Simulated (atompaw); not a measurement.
## cerium: PAW (atompaw) pseudisation with PBE, scalar-relativistic reference atom.

cerium (Ce), PAW, made with atompaw 4.2.0.5 (PBE, scalar-relativistic). Core [Xe] 4f1, reference 5d1 6s1.75 6p0 (charge +0.25). Waves: 6s (bound); 6s channel at 1 Ry; 6p (bound, empty); 6p channel at 4.45 Ry; 5d (bound); 5d channel at 0.5 Ry. Local part: troulliermartins scheme with l = 3 at 0 Ry, radius 2.40 bohr. Core correction: smooth core density matched at 2.30 bohr. Augmentation charge: sinc compensation charge, radius 2.40 bohr; PAW radius 3.00 bohr; waves and projectors: bloechl.

All-electron outer shells of the reference configuration (PBE, scalar-relativistic, ld1.x):

| shell | level (eV) | outermost node (bohr) | outermost maximum (bohr) |
| --- | --- | --- | --- |
| 5p | -24.60 | 0.81 | 1.55 |
| 4f | -6.75 | – | 0.71 |
| 6s | -4.88 | 1.82 | 3.68 |
| 5d | -4.35 | 0.92 | 2.15 |
| 6p | -2.32 | 2.15 | 4.72 |

**Question.** Does this generation succeed?

**Answer.** No. atompaw 4.2.0.5 stopped with "atompaw: terminating projector 1000": the iteration for the Blöchl projector did not settle.

Run time: the atompaw run behind this lasted 21 s of wall time on one thread (processor not recorded).
